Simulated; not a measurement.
Rf I, configuration [Hg] 5f14 6p5 6d2 7s2 7p1 (not the ground configuration). Method: scalar-relativistic Kohn-Sham, LDA (Slater exchange, Perdew-Wang correlation), spin-polarised, spherical densities, finite nucleus; open shells are filled with parallel spins first (spin-orbit coupling, left out, can overturn this in heavy ions); Fermi nuclear charge, rms radius 5.95 fm (estimated from 0.836 A^(1/3) + 0.57 fm); computed with a radial shooting solver on a logarithmic mesh with Libxc functionals.

Unscreened Slater integrals over Kohn-Sham orbitals (hartree). They are taken over the spin-up orbitals.

integral,value
"F0(7p,7p)",0.19587
"F2(7p,7p)",0.10476
"F0(7p,6d)",0.23859
"F2(7p,6d)",0.086082
"G1(7p,6d)",0.056890
"G3(7p,6d)",0.040565
"F0(7p,7s)",0.22892
"G1(7p,7s)",0.11258
"F0(7p,5f)",0.25732
"F2(7p,5f)",0.031901
"G2(7p,5f)",0.0075813
"G4(7p,5f)",0.0067332
"F0(6d,6d)",0.38233
"F2(6d,6d)",0.19747
"F4(6d,6d)",0.12949
"F0(6d,7s)",0.32827
"G2(6d,7s)",0.12953
"F0(6d,5f)",0.48826
"F2(6d,5f)",0.13750
"F4(6d,5f)",0.068155
"G1(6d,5f)",0.061772
"G3(6d,5f)",0.048920
"G5(6d,5f)",0.037579
"F0(7s,7s)",0.29857
"F0(7s,5f)",0.38126
"G3(7s,5f)",0.018198
"F0(5f,5f)",0.97098
"F2(5f,5f)",0.48404
"F4(5f,5f)",0.31763
"F6(5f,5f)",0.23393

Derived for the open shells (J is the average intra-shell exchange parameter used in DFT+U). 6d: Racah B = F2/49 - 5 F4/441 = 0.002562 hartree, C = 35 F4/441 = 0.01028 hartree, C/B = 4.01, F4/F2 = 0.656, J = (F2 + F4)/14 = 0.02335 hartree. 7p: J = F2/5 = 0.02095 hartree.

Run time: the run behind this took 0.47 s on one thread (processor not recorded).
